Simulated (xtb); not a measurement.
Intended: C₄H₁₁O₂ (SMILES COCC[OH+]C), charge +1, singlet, at a GFN2-xTB geometry, atoms displaced at random by about 0.06 Å a coordinate, xtb with GFN2-xTB.

xtb was given this input:
```
$ xtb mol.xyz --gfn 2 --chrg 1 --uhf 0 --ohess --iterations 3 --json

# file mol.xyz
17

C     -2.12618998    -0.97665679    -0.22072052
O     -0.98542442    -0.60975708     0.60808267
C     -0.74075288     0.78075233     0.43232072
C      0.27731303     1.01993357    -0.58971438
O      1.68515528     0.73657586    -0.14658644
C      1.91509123    -0.73973680     0.04402534
H     -3.06441577    -0.55562361     0.14063185
H     -2.26030687    -2.18449040     0.15834709
H     -2.00941212    -0.94893823    -1.28022023
H     -0.30973919     1.12766459     1.38534804
H     -1.67972362     1.36686018     0.16651942
H      0.39426459     2.14089098    -0.97413338
H      0.19374065     0.41903782    -1.59659709
H      2.42751566     1.11137248    -0.64910270
H      2.72943621    -0.64971408     0.60232979
H      1.06387313    -1.10240638     0.70889106
H      1.97959020    -1.27372331    -0.91096858
```

The log (banner, timings and long lists left out):

```
          :  Broyden damping             0.4000000          :
          :  net charge                          1          :
          :  unpaired electrons                  0          :
          ...................................................

 iter      E             dE          RMSdq      gap      omega  full diag
   1    -21.9339165 -0.219339E+02  0.437E+00    8.32       0.0  T
   2    -21.9660660 -0.321495E-01  0.261E+00    6.73       1.0  T
   3    -21.9682142 -0.214820E-02  0.822E-01    5.93       1.0  T

   *** convergence criteria cannot be satisfied within 3 iterations ***

         #    Occupation            Energy/Eh            Energy/eV
      -------------------------------------------------------------
         1        2.0000           -0.9720951             -26.4521
       ...           ...                  ...                  ...
        13        2.0000           -0.6766662             -18.4130
        14        2.0000           -0.6687728             -18.1982
        15        2.0000           -0.6537535             -17.7895
        16        2.0000           -0.6383865             -17.3714
        17        2.0000           -0.6180664             -16.8184
ERROR STOP

Error termination. Backtrace:
        18        2.0000           -0.5817927             -15.8314
        19        2.0000           -0.5574863             -15.1700 (HOMO)
        20                         -0.3397281              -9.2445 (LUMO)
        21                         -0.2467109              -6.7133
        22                         -0.1837407              -4.9998
        23                         -0.1715408              -4.6679
        24                         -0.1507345              -4.1017
       ...                                ...                  ...
        35                          0.2096648               5.7053
      -------------------------------------------------------------
                  HL-Gap            0.2177582 Eh            5.9255 eV
             Fermi-level           -0.4486072 Eh          -12.2072 eV

########################################################################
[ERROR] Program stopped due to fatal error
-3- Single point calculation terminated
-2- xtb_calculator_singlepoint: Electronic structure method terminated
-1- scf: Self consistent charge iterator did not converge
########################################################################

abnormal termination of xtb
```

Find the mistake and give the fix.

--iterations 3 is too few SCF cycles. The run doesn't converge: `-1- scf: Self consistent charge iterator did not converge`. Mend: leave the default.
```diff
-$ xtb mol.xyz --gfn 2 --chrg 1 --uhf 0 --ohess --iterations 3 --json
+$ xtb mol.xyz --gfn 2 --chrg 1 --uhf 0 --ohess --json
```
The mended run converges to -21.81899 Eh.
